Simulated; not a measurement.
Calculated with an electronic-structure code (gas phase, PBE0-D4/def2-TZVP geometries, no zero-point term in ΔE). CCSD(T)/CBS is the MP2 limit (def2-TZVPP, def2-QZVPP) plus CCSD(T) − MP2 in def2-TZVPP, frozen cores. Functionals use def2-TZVPP. B3LYP here is the variant with VWN-RPA as its local correlation; programs differ in this. For Br, Ge outer-core shells are correlated without core-valence functions, which leaves a few kJ/mol of doubt a bond. Scalar relativity is left out up to krypton. One conformer a species, not always the lowest.

`CC1(Br)CO1` + `N[SiH2][GeH2][NH2]` → `C[SiH](N)[GeH2][NH2]` + `BrC1CO1`  (formal exchange of groups at a C–C bond)

```json
{"level": "PBE0-D4", "ΔE (kJ/mol)": "-27.6", "difference from CCSD(T)/CBS": "-2.1"}
{"level": "ωB97M-V", "ΔE (kJ/mol)": "-28.5", "difference from CCSD(T)/CBS": "-3.0"}
{"level": "B2PLYP", "ΔE (kJ/mol)": "-25.5", "difference from CCSD(T)/CBS": "0.0"}
{"level": "PBE", "ΔE (kJ/mol)": "-26.2", "difference from CCSD(T)/CBS": "-0.7"}
{"level": "B3LYP", "ΔE (kJ/mol)": "-25.7", "difference from CCSD(T)/CBS": "-0.2"}
{"level": "HF/def2-TZVPP", "ΔE (kJ/mol)": "-20.1", "difference from CCSD(T)/CBS": "5.4"}
{"level": "MP2/def2-TZVPP", "ΔE (kJ/mol)": "-24.8", "difference from CCSD(T)/CBS": "0.7"}
{"level": "SCS-MP2/def2-TZVPP", "ΔE (kJ/mol)": "-22.6", "difference from CCSD(T)/CBS": "2.9"}
{"level": "CCSD/def2-TZVPP", "ΔE (kJ/mol)": "-24.5", "difference from CCSD(T)/CBS": "1.0"}
{"level": "SCS-MP2/def2-QZVPP", "ΔE (kJ/mol)": "-23.2", "difference from CCSD(T)/CBS": "2.3"}
{"level": "CCSD(T)/CBS", "ΔE (kJ/mol)": "-25.5", "difference from CCSD(T)/CBS": "0"}
```

Largest T1 diagnostic among the species: 0.011.

In def2-TZVPP, CCSD(T) changes the Hartree–Fock value by −4.3 kJ/mol (the triples alone add +0.1 kJ/mol) and MP2 changes it by −4.7 kJ/mol.

CCSD(T)/CBS has its own doubt, a few kJ/mol and more with outer-core shells, so smaller differences from it don't rank the levels.

Wall-clock times of runs on species here (7 to 15 atoms): PBE0-D4/def2-TZVPP single point (4 runs), 2.6 to 3.5 s each on 2 to 4 threads, plus one NVIDIA H100 GPU for one of the runs; PBE0-D4/def2-TZVP vibrational analysis (2 runs), 1.9 to 2.3 min each on 2 to 4 threads. They ran on various AMD EPYC and Arm Neoverse processors. The hosts and some GPUs were shared with other jobs. The program was a development build.
